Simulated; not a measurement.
The numbers below are computed, except where a source is named.
Species: Sb+. Configuration: [Kr] 4d10 5s2 5p2 (the NIST ground configuration).

Level of theory: Dirac Kohn-Sham, PBE, spin-unpolarised, spherical densities, point nucleus; open shells fill j = l - 1/2 first (a radial shooting solver on a logarithmic mesh with Libxc functionals).

Energy parts (eV):
| part | energy |
|---|---|
| total | -176417.585 |
| kinetic | 186171.730 |
| electron-nucleus | -427998.535 |
| Hartree | 70045.524 |
| exchange-correlation | -4636.304 |

Orbitals (lengths in bohr, moments of r in powers of bohr; r(max) is where P^2 peaks):
orbital  occ.  eigenvalue (eV)   r(max)      <r^4>  small-component weight
1s1/2       2        -30293.30  0.01834  3.125e-06                3.52e-02
2s1/2       2        -4615.243   0.1038  0.0005387                7.47e-03
2p1/2       2        -4318.113  0.07984  0.0003462                7.49e-03
2p3/2       4        -4066.295  0.08445  0.0004097                7.14e-03
3s1/2       2        -911.4568   0.3001    0.02378                2.18e-03
3p1/2       2        -790.0413   0.2865    0.02294                2.12e-03
3p3/2       4        -743.5751   0.2969    0.02616                2.02e-03
3d3/2       4        -529.2678   0.2426    0.02199                1.91e-03
3d5/2       6        -519.6117   0.2455    0.02291                1.88e-03
4s1/2       2        -156.8731   0.7231     0.7429                5.98e-04
4p1/2       2        -115.8240   0.7461     0.9653                5.37e-04
4p3/2       4        -107.2360   0.7706      1.110                5.07e-04
4d3/2       4         -42.3738   0.8419      2.721                3.63e-04
4d5/2       6         -41.1291   0.8510      2.873                3.55e-04
5s1/2       2         -20.4037    1.876      43.21                9.08e-05
5p1/2       2         -12.3152    2.199      98.28                6.11e-05
5p3/2       0         -11.5858    2.286      114.4                5.66e-05

The highest occupied level is 5p1/2 at -12.315 eV. The density falls to 0.001 e/bohr^3 at r = 4.24 bohr. Summed over all electrons, <r^2> = 47.34 bohr^2, which gives a Langevin (diamagnetic) susceptibility term of -37.5 x 10^-6 cm^3/mol. For comparison, the ionisation energy in NIST's Atomic Spectra Database is 16.63 eV (measured). In exact Kohn-Sham theory the highest level is minus the ionisation energy, but local and semilocal functionals leave it too shallow, through self-interaction and a potential that decays too fast; potentials with the right tail come closer.

Beside tabulated values, note that spin-unpolarised runs miss the spin-polarisation part of the exchange energy of open shells.

Cost: the calculation behind this took 0.15 s on one thread of Arm Neoverse V2. The host was shared, so the time is rough.
